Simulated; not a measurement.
Values are calculated unless marked as measured or tabulated.
Cd I, 48 electrons, occupied as [Kr] 4d9.5 5s2 5p0.5 (fractional occupations, a model configuration). Level of theory: scalar-relativistic Kohn-Sham, RPBE, spin-polarised, spherical densities, finite nucleus; open shells are filled with parallel spins first (spin-orbit coupling, left out, can overturn this in heavy ions); Fermi nuclear charge, rms radius 4.6087 fm (a radial shooting solver on a logarithmic mesh with Libxc functionals).

Local quantities along the radius. ELF = 1/(1 + alpha^2) is the electron localisation function; alpha = (tau - tau_W)/tau_unif compares the Pauli kinetic energy density with that of the uniform gas (summed over spins); -r V(r) is the screened charge that the Kohn-Sham potential of spin up presents (atomic units); r v_xc is r times the local exchange-correlation potential of spin up (hartree bohr). tau is taken from the large components.

r (bohr),ELF,alpha,-r V(r),r v_xc
0.001926,0.999,0.02333,47.59,-0.1279
0.00261,0.999,0.02483,47.42,-0.1521
0.003537,0.999,0.02760,47.20,-0.1842
0.004794,0.999,0.03238,46.89,-0.2248
0.006497,0.998,0.04070,46.49,-0.2743
0.008805,0.997,0.05585,45.95,-0.3317
0.01184,0.993,0.08472,45.26,-0.3920
0.01604,0.978,0.1494,44.34,-0.4519
0.02174,0.913,0.3084,43.16,-0.4996
0.02947,0.667,0.7065,41.66,-0.5253
0.03994,0.353,1.353,39.79,-0.5354
0.05413,0.366,1.315,37.55,-0.6056
0.07336,0.643,0.7451,34.92,-0.7679
0.09942,0.759,0.5642,31.81,-0.8838
0.1347,0.540,0.9232,28.27,-0.8861
0.1826,0.309,1.497,24.38,-0.8706
0.2475,0.605,0.8077,20.43,-1.098
0.3354,0.771,0.5456,16.49,-1.213
0.4546,0.450,1.106,12.81,-1.034
0.6161,0.223,1.866,9.478,-0.9101
0.8349,0.718,0.6273,6.695,-1.200
1.132,0.701,0.6533,4.295,-1.206
1.521,0.425,1.163,2.658,-1.014
2.062,0.260,1.689,1.649,-0.8377
2.794,0.363,1.325,1.115,-0.7642
3.787,0.480,1.040,0.7679,-0.6441
5.133,0.254,1.712,0.5132,-0.4784
6.956,0.060,3.941,0.4396,-0.4321
9.427,0.013,8.826,0.3726,-0.3715
12.78,0.001,32.87,0.1851,-0.1850

On this mesh the ELF has minima near r = 0.046, 0.18, 0.53, 2.1 bohr, which separate the shells, and maxima near 0.0012 (1.00), 0.099 (0.76), 0.34 (0.77), 0.97 (0.76), 3.8 (0.48).

Cost: the run behind this took 0.29 s on one thread of Arm Neoverse N1. The host was shared, so the time is rough.
